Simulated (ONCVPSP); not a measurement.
Before and after: ONCV potential for uranium (U)

* Element: U
* Generator: ONCVPSP 4.0.1
* Type: optimised norm-conserving Vanderbilt (ONCV)
* Functional: LDA (Perdew-Zunger)
* Relativity: scalar-relativistic
* Frozen core: [Xe] 4f14 5d10
* Valence charge: 14
* Reference configuration: 5f3 6s2 6p6 6d1.5 7s1.5
* Partial waves: 6s+7s: rc 2.70 bohr, ncon 4, nbas 7, qcut 4.5 1/bohr, 2 projectors; 6p: rc 2.10 bohr, ncon 4, nbas 7, qcut 4.1 1/bohr, 1 projector; 6d: rc 3.35 bohr, ncon 5, nbas 9, qcut 4.3 1/bohr, 2 projectors, debl 3.8 Ha; 5f: rc 1.70 bohr, ncon 4, nbas 8, qcut 8.6 1/bohr, 3 projectors, debl 0.5 Ha
* Local potential: polynomial inside 1.30 bohr (lpopt 5, dvloc0 0 Ha)
* Core correction: Teter function, fcfact 2.5, rcfact 1.15

Change: all radii but the core radius scaled by about 1.18 (s 3.18, p 2.46, d 3.94, f 2.00 bohr); local potential polynomial inside 1.52 bohr (lpopt 5, dvloc0 0 Ha).

Cutoffs: the cutoffs (Ha) at which the residual kinetic energy of the hardest occupied pseudo-wave falls to 1 and 0.1 mHa per electron; they do not see the model core or the augmentation charge, which bear on the density cutoff. Errors are all-electron minus pseudo energies relative to the spin-unpolarised reference configuration.

What does the change do?

The potential gets softer (33 Ha and 41 Ha → 29 Ha and 33 Ha); the bound ghosts move from f, p, s to s; of the 3 tests that both files solve, the error grows in 2 and shrinks in 1 by more than 15 % and 0.3 meV (median size 2.6 → 3.2 meV). A larger radius leaves more room for a smooth pseudo-wave, so fewer plane waves are needed.

```tsv
quantity	base	changed
cutoff, loose	33 Ha	29 Ha
cutoff, tight	41 Ha	33 Ha
loose cutoff by channel	s 6.6 Ha, p 18 Ha, d 4.7 Ha, f 33 Ha	s 4.5 Ha, p 5.3 Ha, d 4.7 Ha, f 29 Ha
bound ghosts	s, p, f	s
GHOST(+) flags under 300 eV	d at 127.4 eV	d at 151.7 eV
tests with a reliable result	3 of 4	3 of 4
error for 5f3 6s2 6p6 6d1 7s2, meV [ΔE -0.98 eV]	-0.9	-0.4
error for 5f3 6s2 6p6 6d1 7s1, meV [ΔE 5.95 eV]	-2.6	-3.2
error for 5f3 6s2 6p6 6d1 7s0, meV [ΔE 18.29 eV]	-8.8	-12
rms error of d²Exc/dni dnj with the model core, mHa	3.83	3.89
```

 A true bound ghost makes a file unfit for plane-wave use even where its test errors are small: the radial tests pick states by their node count and pass the ghost by.

Of two timed runs behind this, the shorter took 6.2 s of wall time and the longer 6.6 s, on one thread (processor not recorded).
